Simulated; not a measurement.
Results of a calculation; reference values are marked as such.
Effect of the nuclear size on the curium ion Cm+, [Rn] 5f7 7s2. Level of theory: Dirac Kohn-Sham, relativistic LDA (MacDonald-Vosko exchange, VWN5 correlation), spin-unpolarised, spherical densities, finite nucleus; open shells fill j = l - 1/2 first; Fermi nuclear charge, rms radius 5.8153 fm (a radial shooting solver on a logarithmic mesh with Libxc functionals). The rms radius is varied about that value; shifts are against it.

rms radius (fm)  total energy shift (eV)  density at nucleus (e/bohr^3)  1s1/2 shift (meV)  2s1/2 shift (meV)  5p1/2 shift (meV)  6s1/2 shift (meV)  6p1/2 shift (meV)  7s1/2 shift (meV)  7p1/2 (empty) shift (meV)
5.0884                              -124                      9.251e+06             -47000              -8260              -7.31              -26.4              0.955              -2.38                      0.925
5.2803                             -91.6                      9.039e+06             -34800              -6120              -5.42              -19.5              0.706              -1.76                      0.686
5.8153                                 0                       8.51e+06              0.000              0.000              0.000              0.000              0.000              0.000                      0.000
6.141                               57.4                      8.224e+06              21800               3830               3.42               12.2             -0.439               1.10                     -0.429
7.1586                               244                      7.469e+06              92700              16300               14.6               52.0              -1.85               4.69                      -1.82

Slopes of the eigenvalues against <r^2> in GHz/fm^2, as finite differences over the two radii next to the reference (eigenvalue slopes, not the field-shift constants of lines): 1s1/2 1390000, 2s1/2 245000, 5p1/2 217, 6s1/2 782, 6p1/2 -28.2, 7s1/2 70.5, 7p1/2 (empty) -27.4.

Timing: 5 timed runs behind this took 0.2 to 0.21 s of wall time each (median 0.21 s), on one thread (processor not recorded).
